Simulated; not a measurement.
Reactions of CH3LiO (`[Li][O]C`).

Program: an electronic-structure code. Geometries: PBE0-D4/def2-TZVP. ΔE: electronic, gas phase. CBS: MP2 limit from def2 TZ/QZ plus the TZ coupled-cluster correction, frozen cores. This one scheme is used for every species. Functionals use def2-TZVPP. For Li outer-core shells are correlated without core-valence functions, which leaves a few kJ/mol of doubt a bond.

```tsv
reaction	CCSD(T)/CBS(def2) (kcal/mol)
`[Li][O]C` + H₂ → `[LiH]` + CH₃OH	31.4
`[Li][O]C` + `CNC` → `[Li][N](C)C` + CH₃OH	?
`[Li][O]C` + HCl → `[Li][Cl]` + CH₃OH	-25.7
`[Li][O]C` + `[Li][OH]` → `[Li][O][Li]` + CH₃OH	19.1
```

Problem. Fill in the missing values. (Best estimate.)

Solution. The calculation gave: `[Li][O]C` + `CNC` → `[Li][N](C)C` + CH₃OH: +22.7 kcal/mol.

Largest T1 diagnostic: 0.021, for `[Li][O][Li]`.

Wall-clock times of runs on species here: PBE0-D4/def2-TZVP vibrational analysis (10 runs), 0.15 to 67 s each. They ran on 2 threads of AMD EPYC 7R13 (where recorded). Some shared hosts; development build.
